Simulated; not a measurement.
Rn II, 85 electrons, occupied as [Xe] 4f14 5d9.5 6s2 6p5 6d0.5 (fractional occupations, a model configuration). Calculated with a radial shooting solver on a logarithmic mesh with Libxc functionals: scalar-relativistic Kohn-Sham, revPBE, spin-polarised, spherical densities, finite nucleus; open shells are filled with parallel spins first (spin-orbit coupling, left out, can overturn this in heavy ions); Fermi nuclear charge, rms radius 5.6915 fm.

Radial electron density D(r) = 4 pi r^2 rho(r):

| r (bohr) | D(r) (e/bohr) | spin D(r) |
|---|---|---|
| 0.002103 | 41.08 | -0.0000805 |
| 0.002896 | 58.88 | -0.0000835 |
| 0.003988 | 80.10 | -0.0000264 |
| 0.005491 | 101.6 | 0.000202 |
| 0.007562 | 117.5 | 0.000847 |
| 0.01041 | 121.5 | 0.00239 |
| 0.01434 | 113.8 | 0.00553 |
| 0.01975 | 107.6 | 0.0109 |
| 0.0272 | 122.9 | 0.0178 |
| 0.03746 | 155.2 | 0.0251 |
| 0.05158 | 163.0 | 0.0368 |
| 0.07104 | 136.1 | 0.0686 |
| 0.09861 | 138.5 | 0.106 |
| 0.1358 | 156.0 | 0.0575 |
| 0.187 | 111.1 | 0.00336 |
| 0.2575 | 95.17 | 0.180 |
| 0.3547 | 105.8 | 0.170 |
| 0.4884 | 59.45 | 0.0121 |
| 0.6726 | 33.19 | 0.469 |
| 0.9263 | 24.72 | 0.669 |
| 1.276 | 11.95 | 0.511 |
| 1.757 | 6.309 | 0.682 |
| 2.419 | 3.358 | 0.623 |
| 3.332 | 1.028 | 0.301 |
| 4.588 | 0.1982 | 0.113 |
| 6.318 | 0.04064 | 0.0373 |
| 8.701 | 0.006747 | 0.00672 |
| 11.98 | 0.0003930 | 0.000393 |

D(r) has 4 maxima, at r = 0.00977, 0.0465, 0.129, 0.327 bohr, and minima at 0.0191, 0.0827, 0.232 bohr, inside which lie 1.85, 10.95, 30.07 electrons.

Cost: the run behind this needed 0.4 s of wall time on one thread (processor not recorded).
